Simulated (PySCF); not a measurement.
## Computed structure and properties of [Y(MeCN)]3+

System: [Y(MeCN)]3+ (singlet); start: template (C3v). Method: PySCF 2.14.0, RKS PBE0, Y def2-SVP with ECP28, N def2-SVP, C def2-SVP, H def2-SVP; non-relativistic Hamiltonian with scalar-relativistic core potentials where named; density fitting; no spin-orbit coupling.

Input of the relaxation:

```python
mol = gto.M(atom='''
Y      0.00002     0.00000    -1.19528
N     -0.00002    -0.00000     1.26472
C     -0.00004    -0.00000     2.42472
C     -0.00006    -0.00000     3.88472
H     -1.02774     0.00001     4.24801
H      0.51376    -0.89000     4.24803
H      0.51378     0.88999     4.24803''',
    basis={'Y': 'def2-SVP', 'N': 'def2-SVP', 'C': 'def2-SVP', 'H': 'def2-SVP'},
    ecp={'Y': 'def2-SVP'},
    charge=3, spin=0)
mf = dft.RKS(mol, xc='PBE0')
mf.grids.atom_grid = (50, 194)
mf = mf.density_fit()  # fitting sets: Y def2-universal-JKFIT, N def2-universal-JKFIT, C def2-universal-JKFIT, H def2-universal-JKFIT
mf.conv_tol = 1e-08; mf.max_cycle = 55
mf.kernel(dm0)  # dm0: converged density of the start geometry
# quasi-Newton relaxation in Cartesian coordinates to a largest gradient under 0.00045 Eh/bohr, steps kept in the point group
```

Run from Python with OMP_NUM_THREADS=2; the lines above give its settings. Where DIIS fails, smearing, a level shift and second-order steps follow.
It took 13 s on 2 threads of Intel(R) Xeon(R) Platinum 8488C (Sapphire Rapids), on a shared host, from the converged density of the start.

Course of the relaxation:

```tsv
step	energy above end (eV)	largest force component within the symmetry (eV/Å)
0	0.8515	5.207
1	0.3682	2.644
2	0.0620	2.471
3	0.0101	0.553
4	0.0005	0.107
5	0.0000	0.017
6	0.0000	0.003
```

Relaxed geometry (C3v):

```xyz
7

Y     0.0000    0.0000   -0.8748
N     0.0000    0.0000    1.2182
C     0.0000    0.0000    2.4091
C    -0.0001    0.0000    3.8051
H    -1.0506    0.0000    4.1884
H     0.5252   -0.9098    4.1885
H     0.5252    0.9098    4.1885
```

| contact | Å |
| --- | --- |
| Y1–N2 (MeCN) | 2.093 |

On the finer grid (75, 302):

The HOMO is -24.46 eV. The LUMO is -18.98 eV, the dipole about the centre of mass is 0.93 D and the set of Mulliken populations of Y1 outside the core potential is s 2.08, p 6.07, d 0.54, f 0.05. The D3(BJ) dispersion energy (not in the energies) is -0.127 eV.

```csv
atom,Mulliken (e),Löwdin (e),spin (e)
Y1,2.26,2.10,0.00
N2,-0.17,-0.04,0.00
C3,0.18,0.43,0.00
C4,-0.04,-0.01,0.00
H5,0.26,0.18,0.00
H6,0.26,0.18,0.00
H7,0.26,0.18,0.00
```

A rough frequency check found all modes real, so this is a minimum.

Taking off one MeCN (charge 0, singlet; the rest: singlet) in vacuum, both parts rigid, costs 8.06 eV; the small basis without counterpoise inflates it. Parting with an electron moved from the ligand to the metal can be far cheaper, even downhill.

Rigid scan of MeCN along the line from its metal:

distance to N2 (Å), energy (eV) and a bar:
```
     1.79      1.299 ##############################
     1.89      0.499 ############
     1.99      0.108 ##
     2.09      0.000 
     2.19      0.082 ##
     2.29      0.286 #######
     2.49      0.891 #####################
```

One start shape was tried, so this needn't be the lowest isomer.
